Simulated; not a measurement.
Consider the ligand exchange at the Sc–C bond: `[CH3][Sc]([CH3])[CH3]` + NH₃ → `[CH3][Sc]([CH3])[NH2]` + CH₄.

Isolated molecules relaxed with PBE0-D4/def2-TZVP; ΔE leaves out vibrations. CBS: MP2 limit from def2 TZ/QZ plus the TZ coupled-cluster correction, frozen cores. This one scheme is used for every species. Functionals use def2-TZVPP. For Sc outer-core shells are correlated without core-valence functions, which leaves a few kJ/mol of doubt a bond. Scalar relativity is left out up to krypton. One conformer a species, not always the lowest.

| level | ΔE (eV) |
| --- | --- |
| B97M-V | -1.40 |
| r2SCANh-D4 | -1.39 |
| BHLYP-D4 | -1.43 |
| PBE0 | -1.36 |
| r2SCANh | -1.39 |
| BHLYP | -1.44 |
| CCSD(T)/def2-SVP | -1.52 |
| SCS-MP2/def2-TZVPP | -1.46 |

Q: What does CCSD(T)/CBS give? (Best estimate.)

A: Computed: -1.36 eV. The listed levels differ from it by -0.04, -0.03, -0.07, 0.00, -0.03, -0.08, -0.16, -0.10 eV.

Largest T1 diagnostic among the species: 0.013.

Leaving LDA and LC-ωPBE aside and taking each functional with its dispersion term where it has one, the values, not all of them listed here, spread over 0.10 eV, from B2PLYP to HSE06-D4. At CCSD(T), def2-SVP lies −0.16 eV from the extrapolated value and def2-TZVPP −0.06 eV.

CCSD(T)/CBS has its own doubt, a few kJ/mol and more with outer-core shells, so smaller differences from it don't rank the levels.

Wall times of runs on species here (4 to 13 atoms): PBE0-D4/def2-TZVPP single point (4 runs), 0.25 to 3.7 s each; PBE0-D4/def2-TZVP vibrational analysis (4 runs), 1.7 s to 3.1 min each. They ran on 2 to 4 threads of various AMD EPYC, Arm Neoverse and Intel Xeon processors (where recorded). Some hosts were shared, so the times are rough. The program was a development build.
